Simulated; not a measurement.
A nudged elastic band was laid between two geometries of C$_{3}$H$_{5}$NSe (10 atoms, charge 0, multiplicity 1).

Computed with an electronic-structure code, RKS BLYP-D4/def2-SVP.

```
movable images  : 7
climbing image  : yes
spring          : 5.0 eV/Å²
optimiser       : quadratic models (default)
start path      : through a guess of the saddle point
force threshold : 0.05 eV/Å
iteration limit : 60
end points      : relaxed
```

Initial state:

```xyz
10
Properties=species:S:1:pos:R:3
C 0.352 -1.345 1.054
C -0.523 -1.168 0.035
N -1.158 0.031 -0.298
C -0.562 1.126 -0.558
Se 1.387 1.405 -0.646
H 0.656 -0.516 1.709
H 0.738 -2.348 1.284
H -0.866 -2.031 -0.563
H -1.147 2.042 -0.758
H 1.206 2.753 -1.256
```

Final state:

```xyz
10
Properties=species:S:1:pos:R:3
C 0.444 -1.257 0.838
C -0.656 -0.915 0.133
N -0.926 0.286 -0.583
C -0.297 1.447 -0.863
Se 1.463 1.631 -0.135
H 1.328 -0.623 0.967
H 0.464 -2.243 1.324
H -1.499 -1.623 0.064
H -1.862 0.258 -1.007
H 1.624 2.988 -0.736
```

Q: Which bonds break or form, and what moves?

A: Bonds broken: C4–H9. Bonds formed: N3–H9.

Q: Give the energies along the band, and the barrier.

A: The forces met the threshold. The highest image is number 3 of 0 to 8, 3.12 eV above the first end and 1.74 eV above the last; the last end lies 1.38 eV above the first. Neighbouring images differ by up to 2.2 eV, so the band resolves the path poorly. A vibrational analysis at the climbing image gives 2 clearly imaginary modes (1864i, 109i cm⁻¹): a point of higher order, so a lower path passes nearby. The orbitals stay closed-shell, which can raise the energy where a bond breaks towards radicals; this wasn't checked here.

```
image  path coordinate (Å)  energy (eV)  C4–H9 (Å)  N3–H9 (Å)
    0                 0.00         0.00       1.11       2.06
    1                 0.66         0.03       1.10       2.05
    2                 1.32         0.90       1.10       1.75
    3                 1.99         3.12       1.33       1.23
    4                 2.31         2.37       1.59       1.06
    5                 2.64         1.60       1.83       1.03
    6                 2.96         1.39       1.97       1.03
    7                 3.29         1.38       1.97       1.03
    8                 3.61         1.38       1.97       1.03
```

Q: What is the geometry of the highest image?

A: 
```xyz
10
Properties=species:S:1:pos:R:3
C 0.377 -1.325 0.945
C -0.675 -1.066 0.138
N -1.005 0.210 -0.377
C -0.353 1.337 -0.665
Se 1.586 1.550 -0.433
H 1.062 -0.540 1.294
H 0.552 -2.348 1.307
H -1.384 -1.853 -0.160
H -1.618 1.090 -0.974
H 1.542 2.893 -1.072
```

Time of the run: 3 min on 2 threads of Intel(R) Xeon(R) 6975P-C (Granite Rapids) (shared host), peak memory 0.17 GiB.
